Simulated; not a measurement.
Zn4+, configuration [Ar] 3d6 4d2 (not the ground configuration).

Method: scalar-relativistic Kohn-Sham, r2SCAN, spin-polarised, spherical densities, finite nucleus; open shells are filled with parallel spins first; meta-GGA in the generalised Kohn-Sham scheme; Fermi nuclear charge, rms radius 3.9283 fm; computed with a radial shooting solver on a logarithmic mesh with Libxc functionals.

Energy parts (hartree):
| part | energy |
|---|---|
| total | -1787.50347 |
| kinetic | 1816.37695 |
| electron-nucleus | -4219.35768 |
| Hartree | 684.15568 |
| exchange-correlation | -68.67842 |

Orbitals (lengths in bohr, moments of r in powers of bohr; <r^-3> diverges for s and p1/2; r(90%) holds 90 % of the orbital's charge):
| orbital | occ. | eigenvalue (hartree) | <1/r> | <r^-3> | r(90%) |
|---|---|---|---|---|---|
| 1s down | 1 | -354.7853 | 30.22 | - | 0.0899 |
| 1s up | 1 | -354.7847 | 30.22 | - | 0.0899 |
| 2s up | 1 | -46.80520 | 6.596 | - | 0.350 |
| 2s down | 1 | -46.63197 | 6.613 | - | 0.349 |
| 2p up | 3 | -40.98864 | 6.455 | 792.9 | 0.324 |
| 2p down | 3 | -40.85854 | 6.470 | 796.9 | 0.323 |
| 3s up | 1 | -8.47877 | 2.169 | - | 0.974 |
| 3s down | 1 | -8.18887 | 2.146 | - | 0.982 |
| 3p up | 3 | -6.69692 | 2.036 | 114.3 | 1.02 |
| 3p down | 3 | -6.40507 | 2.012 | 110.9 | 1.04 |
| 3d up | 5 | -3.81570 | 1.783 | 12.95 | 1.14 |
| 3d down | 1 | -3.50644 | 1.756 | 12.57 | 1.17 |
| 4d up | 2 | -1.18472 | 0.5464 | 1.487 | 3.48 |

The highest occupied level is 4d up at -32.238 eV. The density falls to 0.001 e/bohr^3 at r = 3.86 bohr.

Run time: the calculation behind this took 0.18 s of wall time on one thread (processor not recorded).
